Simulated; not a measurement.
The structure below was handed to an optimiser as a first guess. WF4(OH), start shape: pentagonal planar.

```xyz
7

W     -0.3621    -0.0113    -0.0101
F      0.2086    -1.7674    -0.0101
F     -1.9412    -1.1586    -0.0101
F     -1.9362     1.1324    -0.0101
F      0.2042     1.7313    -0.0101
O      1.4328    -0.0113    -0.0101
H      2.3940     0.0849     0.0603
```
Charge 0, spin multiplicity 2.

Level of theory: PBE0/def2-TZVP with def2 ECPs, unrestricted as run.

After 18 energy evaluations the energy has fallen by 81.1 kcal/mol and the intended bonds are there, in a shape that is distorted trigonal bipyramidal, trans F/F. The end point (Cs): minimum.

Final distances W1–F2 1.830 Å, W1–F3 1.882 Å, W1–F4 1.830 Å, W1–F5 1.902 Å, W1–O6 1.854 Å; angles at W1 85, 90, 90, 90, 90, 96, 112, 112, 136, 179°.

At the end point <S²> = 0.75. Spin–orbit coupling is left out, which matters for heavy atoms. The multiplicity was held at 2; other spin states were not compared, and one may lie lower. Bonds are judged by distance (1.2 times the sum of covalent radii, 1.32 for bridging hydrogen, 1.5 where pieces are held stiffly; atoms across a flat four-ring of two O, N, S or halogen bridges, and doubly bridged s-block atoms, are not joined).
